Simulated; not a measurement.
A nudged elastic band was laid between two geometries of BFH2O2 + H3N (10 atoms, charge 0, multiplicity 1).

Level of theory: RKS BLYP-D4/cc-pVDZ.

* movable images: 7
* climbing image: yes
* spring: 5.0 eV/Å²
* optimiser: quadratic models (default)
* start path: through a guess of the saddle point
* force threshold: 0.03 eV/Å
* iteration limit: 60
* end points: relaxed

Initial state:

```xyz
10
Properties=species:S:1:pos:R:3
B -0.291 0.315 -0.986
F 0.622 -0.455 -1.639
O 0.036 1.581 -0.553
O -1.547 -0.205 -0.815
H 1.176 -1.331 0.706
N 0.688 -1.007 1.555
H 0.960 1.805 -0.779
H -2.130 0.437 -0.363
H 0.797 0.019 1.538
H -0.310 -1.158 1.337
```

Final state:

```xyz
10
Properties=species:S:1:pos:R:3
B -0.644 0.287 -0.025
F 2.136 -0.405 -0.847
O -0.047 1.233 -0.820
O -2.010 0.103 -0.012
H 1.445 -0.793 -0.255
N 0.180 -0.620 0.808
H 0.907 0.996 -0.938
H -2.432 0.660 -0.697
H 0.810 -0.131 1.456
H -0.345 -1.330 1.331
```

(1) Which bonds break or form, and what moves?

(2) Give the energies along the band, and the barrier.

(3) What is the geometry of the highest image?

Results:

(1) Bonds broken: B1–F2, H5–N6. Bonds formed: B1–N6, F2–H5. BFH2O2 + H3N becomes BH4NO2 + FH.

(2) The run converged. The highest image is number 5 of 0 to 8, 22.5 kcal/mol above the first end and 15.9 kcal/mol above the last; the last end lies 6.6 kcal/mol above the first. The profile has 2 maxima (images 1, 5) with wells between them (image 3): this band takes more than one step, which may be the mechanism or a detour left from its start path. A structure lower than the first end lies on the path between it and the top, so the climb from that side starts below the end, which may itself be a saddle point or a shallow side well. A vibrational analysis at the climbing image gives one clearly imaginary mode, 812i cm⁻¹: a first-order saddle point. The orbitals stay closed-shell, which can raise the energy where a bond breaks towards radicals; this wasn't checked here.

| image | path coordinate (Å) | energy (kcal/mol) | B1–F2 (Å) | H5–N6 (Å) | B1–N6 (Å) |
| --- | --- | --- | --- | --- | --- |
| 0 | 0.00 | 0.0 | 1.36 | 1.03 | 3.03 |
| 1 | 0.93 | 0.8 | 1.36 | 1.03 | 3.11 |
| 2 | 1.87 | -0.7 | 1.37 | 1.03 | 2.38 |
| 3 | 2.80 | -0.7 | 1.40 | 1.03 | 1.96 |
| 4 | 3.73 | -0.6 | 1.44 | 1.03 | 1.73 |
| 5 | 4.67 | 22.5 | 1.92 | 1.25 | 1.56 |
| 6 | 5.43 | 10.5 | 2.66 | 1.68 | 1.47 |
| 7 | 6.20 | 8.0 | 2.86 | 1.69 | 1.47 |
| 8 | 6.97 | 6.6 | 2.98 | 1.66 | 1.48 |

(3) 
```xyz
10
Properties=species:S:1:pos:R:3
B -0.331 0.249 -0.157
F 0.890 -0.760 -1.250
O 0.033 1.564 -0.445
O -1.628 -0.191 -0.350
H 0.974 -0.997 -0.062
N 0.398 -0.563 0.960
H 0.970 1.612 -0.717
H -2.047 0.322 -1.068
H 0.949 -0.012 1.629
H -0.207 -1.225 1.460
```

Run time: 90 s on 2 threads of Intel(R) Xeon(R) 6975P-C (Granite Rapids), with other jobs on the host, peak memory 0.15 GiB.
